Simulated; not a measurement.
Final energies of OsN in kcal/mol relative to the state "doublet", each level at its own relaxed geometry (unnamed code in def2-TZVP with def2 ECPs; the program runs unrestricted). Multiplicity 8 is not shown (unconverged, doubtful, dissociated or too high). An optimiser finds the nearest stationary point, so a lower structure may exist.

The multiplicity alone is fixed; the levels may sit in different spatial states of the open shells. CCSD(T) was run as well and is left out as doubtful (T1 = 0.107).

The structure taken as zero, at PBE0/def2-TZVP with def2 ECPs:

```xyz
2

Os     0.0144     0.0011    -0.7991
N     -0.0144    -0.0011     0.7991
```
Charge 0, spin multiplicity 2.

```tsv
state	ends at PBE0 as	PBE	r2SCAN	B3LYP (VWN5)	PBE0
doublet	bonds of the start (C∞v)	0.0	0.0	0.0	0.0
sextet	bonds of the start (C∞v)	50.1	37.9	48.9	40.8
quartet	bonds of the start (C∞v)	23.6	17.4	23.8	19.6
```

Spin–orbit coupling is left out, which matters for heavy atoms.
